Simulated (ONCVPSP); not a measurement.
## astatine (At), ONCV: configuration errors across variants

ONCVPSP 4.0.1 input, shortened (lines: element, Z, core and valence counts, functional; n l f; lmax; l rc ep ncon nbas qcut; lloc lpopt rc5 dvloc0; l nproj debl; icmod fcfact rcfact), LDA (Perdew-Zunger), fully relativistic:

```
  At 85.00   10    5        3      upf
    1    0    2.00
    2    0    2.00
    2    1    6.00
    3    0    2.00
    3    1    6.00
    3    2   10.00
    4    0    2.00
    4    1    6.00
    4    2   10.00
    4    3   14.00
    5    0    2.00
    5    1    6.00
    5    2   10.00
    6    0    2.00
    6    1    3.00
    3
    0    1.30    0.00    3    7   11.70
    1    1.70    0.00    4    7   10.30
    2    1.75    0.00    4    9    7.60
    3    1.60    0.43    4    7    6.10
    4    3    1.15    0.00
    0    2    0.90
    1    2    0.60
    2    1    3.50
    3    3    1.70
    2    0.45    1.15
```

Open shells are filled in proportion to 2j + 1.

All-electron excitation energies from the reference (eV): (1) 5s2 5p6 5d10 6s2 6p5 -30.117; (2) 5s2 5p6 5d10 6s2 6p4 -19.201; (3) 5s2 5p6 5d10 6s2 6p2 28.226; (4) 5s2 5p6 5d10 6s2 6p1 66.058.

2 further variants failed, have other tests or another functional or relativity, and are left out.

A true bound ghost makes a file unfit for plane-wave use even where its test errors are small: the radial tests pick states by their node count and pass the ghost by.

Errors AE − PS in meV (a dash: test not solved or not reliable):

```csv
change,(1),(2),(3),(4),bound ghosts,GHOST(+) flags above zero
base,-1.6,-0.7,-0.8,-5.4,none,f7/2
f: qcut 4.6,-1.6,-0.7,-0.8,-5.4,none,"f7/2, f5/2"
"f: ncon 3, nbas 6",-1.6,-0.7,-0.8,-5.4,none,none
"core correction Teter function fitted to the true core (icmod 2), fcfact 0.24",-1.6,-0.7,-0.8,-5.3,none,f7/2
```

Q: Give the same row for: local potential polynomial inside 1.15 bohr (lpopt 3, dvloc0 8.5 Ha).

A: -1.4, -0.7, -0.8, -5.5; bound ghosts: f5/2; GHOST(+) flags above zero: s, f7/2.

Cost: 5 timed runs behind this needed 9.9 to 11 s of wall time each (median 10 s), on one thread (processor not recorded).
